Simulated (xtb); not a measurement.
C₂H₁₀BN, charge +1, doublet, from a rough starting geometry (a state made from the parent by changing its charge; the spin is typed, not shown lowest); GFN2-xTB in xtb 6.7.1.

Input for xtb:
```
$ xtb mol.xyz --gfn 2 --chrg 1 --uhf 1 --opt vtight --json

# file mol.xyz
14

B      1.27074266     0.20798094     0.84322938
H      1.88165323    -0.70468039     1.10118233
H      1.79843835     0.93325542    -0.05814923
H      1.03826958     0.89545607     1.79569004
C     -0.08557508    -1.08800971    -0.80814103
N     -0.19758342    -0.17848787     0.24229794
C     -1.07249038     0.97465674    -0.15206312
H     -1.07011443    -1.44359488    -1.14058966
H      0.36936446    -0.65048689    -1.63338469
H      0.44375186    -2.01605158    -0.46145355
H     -0.57942453    -0.59702280     1.02658254
H     -2.05779359     0.65085555    -0.44842450
H     -0.62204038     1.47671113    -0.92757070
H     -1.11169628     1.63890121     0.70446971
```

Output, abridged:

```
   ID    Z sym.   atoms
    1    5 B      1
    2    1 H      2-4, 8-14
    3    6 C      5, 7
    4    7 N      6

           -------------------------------------------------
          |                Calculation Setup                |
           -------------------------------------------------

           -------------------------------------------------
          |                 G F N 2 - x T B                 |
           -------------------------------------------------

          ...................................................
          :                      SETUP                      :
          :.................................................:
          :  # basis functions                  26          :
          :  # atomic orbitals                  26          :
          :  # shells                           18          :
          :  # electrons                        25          :
          :  max. iterations                   250          :
          :  Hamiltonian                  GFN2-xTB          :
          :  restarted?                      false          :
          :  GBSA solvation                  false          :
          :  PC potential                    false          :
          :  electronic temp.          300.0000000     K    :
          :  accuracy                    1.0000000          :
          :  -> integral cutoff          0.2500000E+02      :
          :  -> integral neglect         0.1000000E-07      :
          :  -> SCF convergence          0.1000000E-05 Eh   :
          :  -> wf. convergence          0.1000000E-03 e    :
          :  Broyden damping             0.4000000          :
          :  net charge                          1          :
          :  unpaired electrons                  1          :
          ...................................................

 iter      E             dE          RMSdq      gap      omega  full diag
   1    -13.0602809 -0.130603E+02  0.629E+00   10.76       0.0  T
   2    -13.2045110 -0.144230E+00  0.421E+00    9.54       1.0  T
   3    -13.2325512 -0.280401E-01  0.245E+00   10.07       1.0  T
   4    -13.2322773  0.273903E-03  0.181E+00   10.08       1.0  T
   5    -13.2360824 -0.380509E-02  0.643E-01   10.10       1.0  T
   6    -13.2366980 -0.615646E-03  0.188E-01   10.13       1.0  T
   7    -13.2367023 -0.425686E-05  0.911E-02   10.13       1.0  T
   8    -13.2367552 -0.529730E-04  0.325E-02   10.15       1.0  T
   9    -13.2367588 -0.357504E-05  0.185E-02   10.14       1.4  T
  10    -13.2367590 -0.186687E-06  0.118E-02   10.15       2.3  T
  11    -13.2367592 -0.229627E-06  0.144E-03   10.14      18.5  T
  12    -13.2367592 -0.905479E-08  0.146E-03   10.14      18.3  T
  13    -13.2367593 -0.344367E-08  0.160E-04   10.14     167.0  T
  14    -13.2367593 -0.205294E-10  0.276E-05   10.14     969.2  T

   *** convergence criteria satisfied after 14 iterations ***

         :::::::::::::::::::::::::::::::::::::::::::::::::::::
         ::                     SUMMARY                     ::
         :::::::::::::::::::::::::::::::::::::::::::::::::::::
         :: total energy             -13.033591831607 Eh    ::
         :: gradient norm              0.144755316456 Eh/a0 ::
         :: HOMO-LUMO gap             10.144698452786 eV    ::
         ::.................................................::
         :: SCC energy               -13.236751843843 Eh    ::
         :: -> isotropic ES            0.105808740770 Eh    ::
         :: -> anisotropic ES         -0.007572594275 Eh    ::
         :: -> anisotropic XC          0.011197813945 Eh    ::
         :: -> dispersion             -0.005231285445 Eh    ::
         :: repulsion energy           0.203160012236 Eh    ::
         :: add. restraining           0.000000000000 Eh    ::
         :: total charge               1.000000000000 e     ::
         :::::::::::::::::::::::::::::::::::::::::::::::::::::

      -----------------------------------------------------------
[...]
 * total energy  :   -13.0587072 Eh     change       -0.4064031E-06 Eh
 * total energy  :   -13.0587077 Eh     change       -0.4998990E-06 Eh
 * total energy  :   -13.0587083 Eh     change       -0.6154420E-06 Eh
 * total energy  :   -13.0587085 Eh     change       -0.2494629E-06 Eh
 * total energy  :   -13.0587087 Eh     change       -0.1891265E-06 Eh
 * total energy  :   -13.0587092 Eh     change       -0.4263917E-06 Eh
 * total energy  :   -13.0587093 Eh     change       -0.1396756E-06 Eh
 * total energy  :   -13.0587094 Eh     change       -0.1376560E-06 Eh
 * total energy  :   -13.0587096 Eh     change       -0.1268223E-06 Eh
 * total energy  :   -13.0587097 Eh     change       -0.1567293E-06 Eh
 * total energy  :   -13.0587098 Eh     change       -0.1267915E-06 Eh
 * total energy  :   -13.0587099 Eh     change       -0.4998242E-07 Eh
   *** GEOMETRY OPTIMIZATION CONVERGED AFTER 29 ITERATIONS ***
         :: total energy             -13.058709897543 Eh    ::
[...]
        20                          0.0112547               0.3063
        21                          0.0370536               1.0083
        22                          0.0417467               1.1360
        23                          0.0533613               1.4520
        24                          0.0569289               1.5491
       ...                                ...                  ...
        26                          0.2935098               7.9868
      -------------------------------------------------------------
                  HL-Gap            0.3758368 Eh           10.2270 eV
             Fermi-level           -0.5043094 Eh          -13.7230 eV

     #   Z          covCN         q      C6AA      α(0)
     1   5 B        3.621     0.111    20.265     7.357
     2   1 H        0.937    -0.011     3.261     2.823
     3   1 H        0.922     0.160     1.327     1.802
     4   1 H        0.923     0.127     1.556     1.951
     5   6 C        3.698    -0.092    22.435     6.775
     6   7 N        3.500    -0.020    21.625     6.907
     7   6 C        3.694    -0.096    22.519     6.789
     8   1 H        0.925     0.101     1.773     2.083
     9   1 H        0.925     0.098     1.806     2.102
    10   1 H        0.925     0.104     1.745     2.066
    11   1 H        0.859     0.228     0.972     1.544
    12   1 H        0.925     0.096     1.822     2.111
    13   1 H        0.925     0.099     1.796     2.096
    14   1 H        0.925     0.095     1.833     2.117

 Mol. C6AA /au·bohr⁶  :       1011.683665
 Mol. C8AA /au·bohr⁸  :      21599.237614
 Mol. α(0) /au        :         48.521259

Wiberg/Mayer (AO) data.
largest (>0.10) Wiberg bond orders for each atom

 ---------------------------------------------------------------------------
     #   Z sym  total        # sym  WBO       # sym  WBO       # sym  WBO
 ---------------------------------------------------------------------------
     1   5 B    3.344 --     2 H    0.974     6 N    0.847     4 H    0.751
                             3 H    0.719
     2   1 H    1.000 --     1 B    0.974
     3   1 H    0.902 --     1 B    0.719     4 H    0.160
     4   1 H    0.934 --     1 B    0.751     3 H    0.160
     5   6 C    3.927 --     9 H    0.978    10 H    0.975     8 H    0.968
                             6 N    0.960
     6   7 N    3.704 --     7 C    0.972     5 C    0.960    11 H    0.911
                             1 B    0.847
     7   6 C    3.931 --    13 H    0.978    14 H    0.977    12 H    0.977
                             6 N    0.972
     8   1 H    0.990 --     5 C    0.968
     9   1 H    0.990 --     5 C    0.978
    10   1 H    0.989 --     5 C    0.975
    11   1 H    0.948 --     6 N    0.911
    12   1 H    0.991 --     7 C    0.977
    13   1 H    0.990 --     7 C    0.978
    14   1 H    0.991 --     7 C    0.977
 ---------------------------------------------------------------------------

Topologies differ in total number of bonds
Writing topology from bond orders to xtbtopo.mol

molecular dipole:
                 x           y           z       tot (Debye)
 q only:        0.256       0.218       0.372
   full:       -0.041       0.195       0.408       1.154
molecular quadrupole (traceless):
                xx          xy          yy          xz          yz          zz
 q only:        1.255       1.596       0.071       1.169       2.015      -1.326
  q+dip:        0.400       2.549       0.530      -0.387       1.124      -0.929
   full:        0.466       2.426       0.050      -0.209       1.628      -0.516

optimized geometry written to: xtbopt.xyz

           -------------------------------------------------
          | TOTAL ENERGY              -13.058709897543 Eh   |
          | GRADIENT NORM               0.000028677206 Eh/α |
          | HOMO-LUMO GAP              10.227040232153 eV   |
           -------------------------------------------------

normal termination of xtb
```
